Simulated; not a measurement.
Reactions of F3HOSn, SMILES `[OH][Sn]([F])([F])[F]`.

Gas-phase electronic energies from the program, PBE0-D4/def2-TZVP geometries. CBS: MP2 limit from def2 TZ/QZ plus the TZ coupled-cluster correction, frozen cores. This one scheme is used for every species, atoms too. DFT in def2-TZVPP. No spin–orbit coupling; open shells (•) take unrestricted orbitals. Spin–orbit coupling would lower the free atoms: a little for F, O; strongly for Sn. Elements past krypton have def2 core potentials. Bonds to In, Se, Sn are less sure, by a few kJ/mol each and by 10 to 20 or more in all where they break to atoms, as the def2 sets lack core-valence functions. Scalar relativity is left out up to krypton. Each species was taken in one conformer, which may not be the lowest.

```csv
reaction,ωB97X-V (kJ/mol),CCSD/CBS(def2) (kJ/mol),revPBE-D4 (kJ/mol)
`[OH][Sn]([F])([F])[F]` + `C=CCC` → `C=[CH][Sn]([F])([F])[F]` + `CCO`,61,64,62
`[OH][Sn]([F])([F])[F]` + `N[SiH2][SeH]` → `[NH2][Sn]([F])([F])[F]` + `O[SiH2][SeH]`,-32,-34,-28
`[OH][Sn]([F])([F])[F]` + H₂S → `[F][Sn]([F])([F])[SH]` + H₂O,-44,-48,-52
`[OH][Sn]([F])([F])[F]` → 3 F• + H• + O• + Sn•,2095,2070,2055
`[OH][Sn]([F])([F])[F]` → `[F][Sn][F]` + `OF`,416,433,364
`[OH][Sn]([F])([F])[F]` + `[CH3][In]([OH])[Cl]` → `[OH][Sn]([OH])([F])[F]` + `[CH3][In]([F])[Cl]`,-21,-19,-21
`[OH][Sn]([F])([F])[F]` + NH₃ → `[NH2][Sn]([F])([F])[F]` + H₂O,9,5,8
`[OH][Sn]([F])([F])[F]` + H₂ → `[F][SnH]([F])[F]` + H₂O,-13,-16,-8
`[OH][Sn]([F])([F])[F]` + H₂O → `[OH][Sn]([OH])([F])[F]` + H–F,21,17,18
`[OH][Sn]([F])([F])[F]` + SiH₄ → `[OH][Sn]([F])([F])[SiH3]` + H–F,-7,-15,-19
```

Question: Give the CCSD(T)/CBS values in the same order. (Best estimate.)

Answer: Computed: 65, -33, -49, 2125, 431, -18, 5, -11, 16, -15 kJ/mol.

Largest T1 diagnostic: 0.017, for `[F][Sn][F]`.

Wall times of runs on species here (2 to 12 atoms): revPBE-D4/def2-TZVPP single point (21 runs), 0.1 to 3.6 s each; PBE0-D4/def2-TZVPP single point (21 runs), 0.05 to 5.5 s each; PBE0-D4/def2-TZVP relaxation (21 runs), 0.15 to 92 s each; PBE0-D4/def2-TZVP vibrational analysis (21 runs), 0.15 s to 4.3 min each. They ran on 2 to 4 threads of various AMD EPYC, Arm Neoverse and Intel Xeon processors (where recorded). Some hosts were shared, so the times are rough. The program was a development build.
